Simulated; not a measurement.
Initial-state core-level shifts of the polonium ion Po+ when its valence configuration changes from [Hg] 6p3. All-electron calculation, Dirac Kohn-Sham, BLYP, spin-unpolarised, spherical densities, finite nucleus; open shells are shared between the two j in proportion to 2j + 1; Fermi nuclear charge, rms radius 5.5628 fm. Program: a radial shooting solver on a logarithmic mesh with Libxc functionals. Shifts are changes of the shell-averaged eigenvalues in eV (positive: less bound); the change of the density at the nucleus, which sets a Mossbauer isomer shift, is in e/bohr^3, on a base of 3.218e+06.

valence                          2p       3s       4d       5p  density at nucleus
[Xe] 4f14 5d9 6s2 6p4        -6.901   -6.772   -6.608   -5.669              +119.7
[Xe] 4f14 5d10 6s1 6p4       -1.720   -1.734   -1.731   -1.683              -381.3
[Xe] 4f13 5d10 6s2 6p4      -23.635  -26.191  -21.092   -9.390              +401.5
[Xe] 4f13 5d9 6s2 6p5       -30.782  -33.182  -27.870  -15.100              +528.6
[Xe] 4f13.5 5d10 6s2 6p3.5  -11.711  -12.980  -10.485   -4.682              +198.5
[Xe] 4f13 5d9 6s1 6p6       -32.391  -34.808  -29.489  -16.647               +72.5
[Xe] 4f12 5d10 6s1 6p6      -49.724  -54.921  -44.278  -20.436              +355.9
[Xe] 4f14 5d10 6s1.5 6p3.5   -0.868   -0.875   -0.873   -0.850              -188.0
[Xe] 4f13 5d8 6s2 6p6       -38.031  -40.251  -34.694  -20.746              +660.1

Cost: 10 timed runs behind this took 0.16 to 0.17 s of wall time each (median 0.17 s), on one thread (processor not recorded).
